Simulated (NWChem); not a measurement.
Molecule: C$_{4}$H$_{6}$O; SMILES C1=C(CO1)C

```xyz
11

C     -0.0004    -1.9558     0.0000
C     -0.0537    -0.4727     0.0000
C     -0.9636     0.5173     0.0000
O     -0.1120     1.5982     0.0000
C      0.9706     0.6353     0.0000
H      1.0417    -2.3075     0.0000
H     -0.4900    -2.3901    -0.8871
H     -0.4900    -2.3901     0.8871
H     -2.0476     0.6574     0.0000
H      1.5917     0.7455    -0.9040
H      1.5917     0.7455     0.9040
```
Atoms are numbered in this order, from 1.

This is a stationary point of PBE0/def2-SVP (NWChem), point group Cs. 

Q: Is it a minimum? If not, what does it relax to?

A: No. It has an imaginary frequency of 155i cm⁻¹. Following that mode (on a finer grid) lowers the energy by 1.3 kcal/mol and ends, with real frequencies alone, at point group Cs:
```xyz
11

C      0.0038    -1.9583     0.0030
C     -0.0436    -0.4805     0.0218
C     -0.9452     0.5019     0.1872
O     -0.1137     1.5895     0.0488
C      0.9600     0.6341    -0.1466
H      0.6742    -2.3593     0.7823
H      0.3673    -2.3469    -0.9637
H     -0.9967    -2.3811     0.1759
H     -2.0143     0.6290     0.3760
H      1.4141     0.7560    -1.1434
H      1.7269     0.7432     0.6375
```
